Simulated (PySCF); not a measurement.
## Structure and norm of the vector part βᵢ = ⅓ Σⱼ (βᵢⱼⱼ + βⱼᵢⱼ + βⱼⱼᵢ) of the static first hyperpolarisability

Method: quadratic response CAM-B3LYP/aug-cc-pVDZ first hyperpolarisability, Taylor convention, gas phase in PySCF. Geometry: PBE0-D3(BJ)/def2-SVP.

Each molecule in one low-energy conformer.

The calculation is non-relativistic, which matters for the atoms heavier than Zn.

(1) How does the norm of the vector part βᵢ = ⅓ Σⱼ (βᵢⱼⱼ + βⱼᵢⱼ + βⱼⱼᵢ) of the static first hyperpolarisability change along this series?
- Brc1ccc2[nH]ccc2c1 (H on C replaced by Br)
- Cc1ccc2[nH]ccc2c1 (H on C replaced by CH3)
- Fc1ccc2[nH]ccc2c1 (H on C replaced by F)

Answers

(1) 
```csv
molecule,static β vector norm (au),static β HRS (au),S1 (eV)
Brc1ccc2[nH]ccc2c1,76,34,4.78
Cc1ccc2[nH]ccc2c1,72,40,4.85
Fc1ccc2[nH]ccc2c1,132,61,4.82
```
The norm of the vector part βᵢ = ⅓ Σⱼ (βᵢⱼⱼ + βⱼᵢⱼ + βⱼⱼᵢ) of the static first hyperpolarisability is lowest for Cc1ccc2[nH]ccc2c1 and highest for Fc1ccc2[nH]ccc2c1.

Timing: 3 timed runs behind this (inputs of 16 to 19 atoms) took 61 s to 2.3 min of wall time each, on one thread of various Arm Neoverse and Intel Xeon processors. The hosts were shared with other jobs, which can slow a run.
